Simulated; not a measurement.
A set of 12 reactions (ligand exchange), with CCSD(T)/CBS values in kJ/mol:

```
                                                                       reaction      ΔE
                            `F[SiH2][SiH2]F` + `CBO` → `CBO[SiH2]F` + `F[SiH3]`  -126.1
`O[SiH2]N[SiH2][AlH2]` + `C1N[SiH2]1` → `[AlH2][N]1C[SiH2]1` + `O[SiH2]N[SiH3]`  -125.5
                           `BCN(B)C` + `[NH2][GaH2]` → `B[NH][GaH2]` + `BN(C)C`  -138.4
                               `CO[SiH](Cl)[GeH3]` + HI → `CO[SiH](Cl)I` + GeH₄   -83.3
                                     `N#[C][GaH2]` + H₂S → `[SH][GaH2]` + `C#N`   -52.2
          `[SiH3]/C=C/[SiH3]` + `BN[SiH2]C` → `BN([SiH3])[SiH2]C` + `C=C[SiH3]`   -44.1
       `CO[SiH](Cl)[GeH3]` + `O[SiH](F)F` → `F[SiH](F)[O][GeH3]` + `CO[SiH2]Cl`   -36.4
         `[SiH3][CH](S)[SbH2]` + `N[SiH2]S` → `[SiH3]N[SiH2]S` + `S[CH2][SbH2]`   -52.8
                    `CO[SiH](O)O[SiH2]O` + `OCF` → `O[SiH2]OCF` + `CO[SiH](O)O`    29.6
                       `[CH3][GeH]([F])[F]` + H₂Se → `[F][GeH]([F])[SeH]` + CH₄   -56.0
                        `OB([SiH3])O[SiH3]` + `BS` → `BS[SiH3]` + `OB(O)[SiH3]`    51.0
                          `C#CB[SiH2]C` + `O[SiH3]` → `C[SiH2]BO[SiH3]` + `C#C`   -72.8
```

Isolated molecules relaxed with PBE0-D4/def2-TZVP; ΔE leaves out vibrations. CCSD(T)/CBS is the MP2 limit (def2-TZVPP, def2-QZVPP) plus CCSD(T) − MP2 in def2-TZVPP, frozen cores. This one scheme is used for every species. Functionals use def2-TZVPP. B3LYP here is the variant with VWN-RPA as its local correlation; programs differ in this. def2 core potentials past Kr. For Ga, Ge, I, Sb, Se outer-core shells are correlated without core-valence functions, which leaves a few kJ/mol of doubt a bond. Scalar relativity is left out up to krypton. One conformer a species, not always the lowest.

Q: Give the mean, mean absolute and largest difference (level minus CCSD(T)/CBS, kJ/mol) for: PBE-D4, r2SCAN-D4, B3LYP-D4, ωB97X-V, ωB97M-V, PBE, r2SCAN, PBE0, HF/def2-TZVPP, MP2/def2-TZVPP, CCSD/def2-TZVPP, CCSD(T)/def2-TZVPP, HF/def2-QZVPP, CCSD/CBS(def2). (Estimate.)

A: The calculation gave: 
| level | mean | mean absolute | largest |
| --- | --- | --- | --- |
| PBE-D4 | 6.9 | 11.6 | 30.0 |
| r2SCAN-D4 | 1.8 | 4.3 | 11.8 |
| B3LYP-D4 | 0.4 | 3.3 | -7.4 |
| ωB97X-V | 0.9 | 2.7 | 6.5 |
| ωB97M-V | -0.4 | 1.4 | -3.2 |
| PBE | 6.7 | 11.9 | 30.4 |
| r2SCAN | 1.6 | 4.5 | 11.9 |
| PBE0 | 4.3 | 8.1 | 20.3 |
| HF/def2-TZVPP | -7.5 | 11.3 | -31.9 |
| MP2/def2-TZVPP | -3.6 | 4.4 | -13.3 |
| CCSD/def2-TZVPP | -0.6 | 4.0 | -7.8 |
| CCSD(T)/def2-TZVPP | -0.1 | 2.7 | 6.9 |
| HF/def2-QZVPP | -8.0 | 12.2 | -34.4 |
| CCSD/CBS(def2) | -0.5 | 1.5 | -3.5 |

The largest T1 diagnostic in the set is 0.015, for `BS` (customary mark 0.02).

CCSD(T)/CBS is a level of theory with its own doubt, and the functionals carry their triple-zeta basis error, so these figures describe this set and don't rank the functionals.

Wall-clock times of runs on species here (2 to 15 atoms): PBE-D4/def2-TZVPP single point (47 runs), 0.2 to 8 s each on 2 to 4 threads, plus one NVIDIA H100 GPU for 2 of the runs; B3LYP-D4/def2-TZVPP single point (47 runs), 0.25 to 20 s each on 2 to 4 threads, plus one NVIDIA H100 GPU for 2 of the runs; B97M-V/def2-TZVPP single point (36 runs), 0.55 to 25 s each on 2 to 4 threads, plus one NVIDIA H100 GPU for one of the runs; CCSD(T)/def2-QZVPP single point (14 runs), 2.6 s to 1.9 min each on 2 to 4 threads, plus one NVIDIA H100 GPU for 3 of the runs; PBE0-D4/def2-TZVP relaxation (47 runs), 0.6 s to 2.8 min each on 2 to 4 threads, plus one NVIDIA H100 GPU for 4 of the runs; PBE0-D4/def2-TZVP vibrational analysis (35 runs), 1.7 s to 5 min each on 2 to 4 threads, plus one NVIDIA H100 GPU for 2 of the runs. They ran on various AMD EPYC, Arm Neoverse and Intel Xeon processors (where recorded). Some hosts and some GPUs were shared, and the program was a development build.
